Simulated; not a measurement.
Question: Es2+, 97 electrons, occupied as [Rn] 5f(5/2: 6, 7/2: 4) 6d(3/2: 1, 5/2: 0) (not the ground configuration). Method: Dirac Kohn-Sham, PBE, spin-unpolarised, spherical densities, finite nucleus; Fermi nuclear charge, rms radius 5.85 fm (estimated from 0.836 A^(1/3) + 0.57 fm); computed with a radial shooting solver on a logarithmic mesh with Libxc functionals. Some entries of the table are withheld. Estimate them.

| orbital | occ. | eigenvalue (eV) | <r> (bohr) |
|---|---|---|---|
| 1s1/2 | 2 | -138605.9 | 0.01220 |
| 2s1/2 | 2 | -26651.44 | 0.05032 |
| 2p1/2 | 2 | -25804.51 | 0.04025 |
| 2p3/2 | 4 | -20255.60 | 0.05148 |
| 3s1/2 | 2 | -6895.286 | (1) |
| 3p1/2 | 2 | -6499.405 | 0.1229 |
| 3p3/2 | 4 | -5196.495 | 0.1430 |
| 3d3/2 | 4 | -4571.161 | 0.1227 |
| 3d5/2 | 6 | -4318.856 | 0.1285 |
| 4s1/2 | 2 | (2) | 0.2839 |
| 4p1/2 | 2 | -1658.245 | 0.2809 |
| 4p3/2 | 4 | -1306.182 | 0.3193 |
| 4d3/2 | 4 | -1014.323 | (3) |
| 4d5/2 | 6 | -951.4588 | (4) |
| 4f5/2 | 6 | -566.9326 | 0.3076 |
| 4f7/2 | 8 | -549.5854 | 0.3129 |
| 5s1/2 | 2 | -435.5404 | 0.5786 |
| 5p1/2 | 2 | -359.7449 | 0.5963 |
| 5p3/2 | 4 | -269.3922 | 0.6770 |
| 5d3/2 | 4 | (5) | 0.7415 |
| 5d5/2 | 6 | (6) | 0.7691 |
| 6s1/2 | 2 | -75.5999 | 1.270 |
| 6p1/2 | 2 | -52.8624 | (7) |
| 6p3/2 | 4 | -38.4347 | (8) |
| 5f5/2 | 6 | -23.8464 | 1.091 |
| 5f7/2 | 4 | -21.9630 | 1.126 |
| 6d3/2 | 1 | -14.9765 | 2.480 |
| 6d5/2 | 0 | -14.0858 | 2.613 |

Answer: 
(1) 3s1/2 <r> (bohr): 0.1315
(2) 4s1/2 eigenvalue (eV): -1842.546
(3) 4d3/2 <r> (bohr): 0.3132
(4) 4d5/2 <r> (bohr): 0.3243
(5) 5d3/2 eigenvalue (eV): -158.1434
(6) 5d5/2 eigenvalue (eV): -144.7084
(7) 6p1/2 <r> (bohr): 1.409
(8) 6p3/2 <r> (bohr): 1.667

Time and hardware: the calculation behind this took 0.21 s of wall time on one thread (processor not recorded).
